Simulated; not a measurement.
System: SO$_{3}$, charge 0, singlet. SO3 (SMILES O=S(=O)=O).
B3LYP-D3(BJ)/def2-TZVP minimum from the program:
```
S
O 1 1.4266
O 1 1.4266 2 120.00
O 1 1.4266 2 120.00 3 180.00
```
Charge 0, spin multiplicity 1.

Property: enthalpy of formation at 298 K (by atomisation, with harmonic B3LYP-D3(BJ) thermal terms and the atoms' measured values of the G2/97 table; no spin-orbit terms), in kcal/mol. Open shells are spin-unrestricted; no spin-orbit coupling. CBS(X,Y): correlation extrapolated as X^-3, Hartree-Fock from the larger set (Q,5: extrapolated as (X+1)exp(-9√X)). A bracket is a step between two methods taken in the basis named. The functionals are non-relativistic, so their misses hold any scalar relativity. Double hybrids freeze cores in their MP2 part. '+ core + X2C': CCSD(T) terms for core correlation (cc-pwCVTZ, 1s frozen past Ne) and scalar relativity (cc-pVTZ-DK).

Measured: -94.6 kcal/mol, -395.7 kJ/mol (CRC Handbook, as tabulated in the package chemicals); atomic spin-orbit terms, which the calculations lack, would raise the computed values.

**Question.** How far off this value is PBE/def2-TZVPD, in which direction, and which of these levels come nearer: r2SCAN/def2-TZVPD, B3LYP/def2-TZVPD, PBE0/def2-TZVPD, wB97M-V/def2-TZVPD, B2PLYP/def2-TZVPD, CCSD(T)/CBS(cc-pV(Q+d)Z,cc-pV(5+d)Z) + core + X2C?

**Answer.** PBE gives -123.8 kcal/mol, 29.2 kcal/mol below it. Errors of the others: r2SCAN/def2-TZVPD -7.4; B3LYP/def2-TZVPD 12.5; PBE0/def2-TZVPD 5.6; wB97M-V/def2-TZVPD 2.6; B2PLYP/def2-TZVPD 7.6; CCSD(T)/CBS(cc-pV(Q+d)Z,cc-pV(5+d)Z) + core + X2C -1.4; CCSD(T)/CBS(cc-pV(Q+d)Z,cc-pV(5+d)Z) + [CCSDT(Q) - CCSD(T)]/cc-pV(D+d)Z + core + X2C -3.2 kcal/mol. Nearer than PBE: r2SCAN/def2-TZVPD, B3LYP/def2-TZVPD, PBE0/def2-TZVPD, wB97M-V/def2-TZVPD, B2PLYP/def2-TZVPD, CCSD(T)/CBS(cc-pV(Q+d)Z,cc-pV(5+d)Z) + core + X2C, CCSD(T)/CBS(cc-pV(Q+d)Z,cc-pV(5+d)Z) + [CCSDT(Q) - CCSD(T)]/cc-pV(D+d)Z + core + X2C. Part of the highest level's miss is the atomic spin-orbit terms left out, which would raise its value. Its CCSDT(Q) step is taken in a small double-zeta basis and is itself uncertain. The functionals' misses also hold the error of their basis, as sulfur in high oxidation states needs tight d functions.
